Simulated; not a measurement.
Consider the ligand exchange at the Sb–C bond: `[SH][GaH][CH2][SbH2]` + `N[SiH](O)F` → `N[SiH](F)[O][SbH2]` + `[CH3][GaH][SH]`.

Gas-phase electronic energies from the program, PBE0-D4/def2-TZVP geometries. CCSD(T)/CBS is the MP2 limit (def2-TZVPP, def2-QZVPP) plus CCSD(T) − MP2 in def2-TZVPP, frozen cores. This one scheme is used for every species. DFT in def2-TZVPP. B3LYP here is the variant with VWN-RPA as its local correlation; programs differ in this. Elements past krypton have def2 core potentials. For Ga, Sb outer-core shells are correlated without core-valence functions, which leaves a few kJ/mol of doubt a bond. Scalar relativity is left out up to krypton. Each species was taken in one conformer, which may not be the lowest.

| level | ΔE (kJ/mol) | difference from CCSD(T)/CBS |
| --- | --- | --- |
| PBE-D4 | -19.9 | -3.7 |
| B97M-V | -36.8 | -20.6 |
| PBE0-D4 | -16.4 | -0.2 |
| CAM-B3LYP-D4 | -31.6 | -15.4 |
| B2PLYP | -25.8 | -9.6 |
| BLYP | -36.2 | -20.0 |
| PBE0 | -18.0 | -1.8 |
| B3LYP | -32.2 | -16.0 |
| r2SCANh | -22.2 | -6.0 |
| RPA@PBE/def2-TZVPP | -19.3 | -3.1 |
| CCSD/def2-SVP | -24.0 | -7.8 |
| CCSD(T)/def2-SVP | -22.7 | -6.5 |
| HF/def2-TZVPP | -35.4 | -19.2 |
| MP2/def2-TZVPP | -9.3 | 6.9 |
| CCSD(T)/def2-TZVPP | -15.0 | 1.2 |
| HF/def2-QZVPP | -38.7 | -22.5 |
| CCSD(T)/CBS | -16.2 | 0 |

Largest T1 diagnostic among the species: 0.014.

In def2-TZVPP, CCSD(T) changes the Hartree–Fock value by +20.4 kJ/mol (the triples alone add +2.4 kJ/mol) and MP2 changes it by +26.1 kJ/mol. At CCSD(T), def2-SVP lies −6.5 kJ/mol from the extrapolated value and def2-TZVPP +1.2 kJ/mol.

CCSD(T)/CBS has its own doubt, a few kJ/mol and more with outer-core shells, so smaller differences from it don't rank the levels.

Wall times of runs on species here (8 to 10 atoms): PBE-D4/def2-TZVPP single point (4 runs), 3 to 4.1 s each on 2 to 4 threads; B3LYP-D4/def2-TZVPP single point (4 runs), 3.1 to 9 s each on 2 to 4 threads; MP2/def2-QZVPP single point (3 runs), 25 to 37 s each on 2 to 4 threads; CCSD(T)/def2-TZVPP single point (4 runs), 3.2 s to 6.9 min each on 2 to 4 threads, plus one NVIDIA H100 GPU for one of the runs. They ran on AMD EPYC 7R13 or Arm Neoverse V1 (where recorded). Some hosts and some GPUs were shared, and the program was a development build.
